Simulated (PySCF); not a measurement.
Intended: F$_{6}$Ga$_{2}$, singlet, geometry from GFN2-xTB (such geometries of metal compounds can be far from the true shape), CAMB3LYP/STO-3G run with PySCF.

Here is a job for PySCF.
```python
from pyscf import gto, scf, dft

mol = gto.Mole()
mol.atom = '''
Ga    1.49344087   -0.01219312    0.00487667
Ga   -1.49344087    0.01219312   -0.00487667
F     0.00997629    1.22366173    0.00435718
F     2.24652535   -0.02381665    1.54492966
F     2.25665567   -0.01294933   -1.53022501
F    -0.00997629   -1.22366173   -0.00435718
Ff    -2.25665567    0.01294933    1.53022501
F    -2.24652535    0.02381665   -1.54492966
'''
mol.basis = 'sto-3g'
mol.verbose = 5
mol.build()

mf = dft.RKS(mol)
mf.xc = 'camb3lyp'
mf.kernel()
```

Output, abridged:

```
Traceback (most recent call last):
  File "input.py", line 16, in <module>
  File "site-packages/pyscf/gto/mole.py", line 2558, in build
  File "site-packages/pyscf/gto/mole.py", line 394, in format_atom
  File "site-packages/pyscf/gto/mole.py", line 394, in <listcomp>
  File "site-packages/pyscf/gto/mole.py", line 373, in str2atm
  File "site-packages/pyscf/data/elements.py", line 1218, in _atom_symbol
RuntimeError: Unsupported atom symbol FF
```

Q: Find the mistake and give the fix.

A: The element symbol of atom 7 was typed as Ff. The program stops before any SCF cycle: `RuntimeError: Unsupported atom symbol FF`. Mend: type F.
```diff
-Ff    -2.25665567    0.01294933    1.53022501
+    F    -2.25665567    0.01294933    1.53022501
```
The mended run converges to -4394.82470 Eh.
